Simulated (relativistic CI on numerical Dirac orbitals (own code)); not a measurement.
Method of calculation: Dirac-Coulomb-Breit CI, separate exchange-only KLI orbitals for each configuration, model QED (radiative potential, 1s self-energy scaled to tabulated hydrogen-like ionisation energies), unscaled Slater integrals (own radial code, finite nucleus).

The strongest absorption lines from the ground level of an ion, among the configurations computed and to levels below about 6730 eV (vacuum wavelength in Å, gf): 2.4230 (0.55), 2.7393 (0.064), 2.8657 (1.7), 2.9168 (0.12), 3.3814 (0.4), 10.177 (0.75), 22.318 (0.52), 38.983 (0.013).

**Question.** Which ion is it?
A. Ac⁷¹⁺
B. Md⁸³⁺
C. Ac⁷³⁺
D. Ac⁶⁹⁺

**Answer.** A. Ac⁷¹⁺ has 18 electrons and the ground level 3s²3p⁶ ¹S0; the strongest line goes to 3s²3p⁵4d ¹P°1. The pattern of lines fixes the number of electrons, and along that sequence the line energies rise steadily with the charge (about as its square where n changes within one kind of shell, about linearly where n is kept but much faster in heavy ions where fine structure, which grows about as Z⁴, sets the gap, and irregularly where shells cross), which fixes Z. Configurations outside the model, such as inner-shell arrays, can give stronger lines. At this charge energies of transitions that change n are usually good to better than 1 %, and those within a shell (Δn = 0) to a few per cent.

LS names give the leading component of a level, which can be under half, so a name can repeat, a term be missing and a line seem to break the LS rules.

Timing: the calculation behind this took 1.7 s (wall time) on one thread of Arm Neoverse V1. The host was shared with other jobs.
